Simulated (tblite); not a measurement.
C₅H₆ClO₂ (doublet state).
Numbering: `[CH3:1]/[C:2]([CH2:3][O:4])=[C:5](/[Cl:6])[CH:7]=[O:8]` (hydrogens: H9, H10, H11 on C1; H12, H13 on C3; H14 on C7)

Structure optimised with GFN2-xTB, isolated species. This method treats the open shell by occupation alone, without spin polarisation.

(1) What internal coordinates does the optimisation give?

## Answers

(1) 
```
                 bond  length (Å)   order
                C1–C2       1.481  single
                C2–C3       1.509  single
                C3–O4       1.303  single
                C2=C5       1.358  double
               C5–Cl6       1.734  single
                C5–C7       1.462  single
                C7=O8       1.205  double
C1–H9, C1–H10, C1–H11       1.089  single
       C3–H12, C3–H13       1.122  single
               C7–H14       1.105  single
```

Bonds in one row agree within 0.01 Å and their mean is given. Orders are formal, as drawn. A selection of angles:
```
     angle  degrees
  C2–C1–H9    111.0
 C2–C1–H10    108.8
 H9–C1–H10    110.7
 H9–C1–H11    106.2
H10–C1–H11    109.7
  C1–C2–C3    116.6
  C1–C2–C5    122.5
  C3–C2–C5    120.9
  C2–C3–O4    118.6
 C2–C3–H12    108.0
 O4–C3–H12    110.7
H12–C3–H13     98.6
 C2–C5–Cl6    121.1
  C2–C5–C7    124.9
 Cl6–C5–C7    114.1
  C5–C7–O8    125.1
 C5–C7–H14    113.3
 O8–C7–H14    121.6
```

Torsions: C1–C2–C3–O4 0° (synperiplanar); C1–C2–C5–Cl6 180° (antiperiplanar); C2–C5–C7–O8 -2° (synperiplanar). The mirror-image conformer, all signs reversed, is as good.

C2 (carbon bonded to 3 C) is planar (angles 122.5°, 120.9° and 116.6°, sum 360.0°, 0.00 Å off the plane of its three neighbours). Of the pairs four or more bonds apart, O4···H10 is among the closest relative to their van der Waals radii: 2.25 Å, 83 % of the sum of Bondi's values. C5 (carbon bonded to 2 C and Cl) is planar (angles 124.9°, 121.1° and 114.1°, sum 360.0°, 0.00 Å off the plane of its three neighbours). The C–O distances run from 1.205 Å (C7=O8, drawn double) to 1.303 Å (C3–O4, drawn single), a spread of 0.098 Å. C7 (carbon bonded to C, O and H) is planar (angles 125.1°, 121.6° and 113.3°, sum 360.0°, 0.00 Å off the plane of its three neighbours). The 8 heavy atoms lie in one plane (0.007 Å rms). The 4 C–C bonds span 1.358 Å (C2=C5, drawn double) to 1.509 Å (C2–C3, drawn single), a spread of 0.151 Å.

Point group: near Cs, missed by 0.19 Å at most; the miss may be what the optimiser left on a soft mode. Its GFN2-xTB frequencies are all real (lowest 65 cm⁻¹). 3 starts were optimised and ended at 0.00, 2.54 and 2.57 kcal/mol (GFN2-xTB); the lowest of these is shown.

These are computed values.

Wall times with 14 atoms in the input: GFN2-xTB harmonic vibrations run, 0.38 s; GFN2-xTB geometry optimisation, 0.49 s. They ran on one thread of Arm Neoverse V2. The times give a sense of scale, and aren't a controlled comparison. The hosts were shared with other jobs.
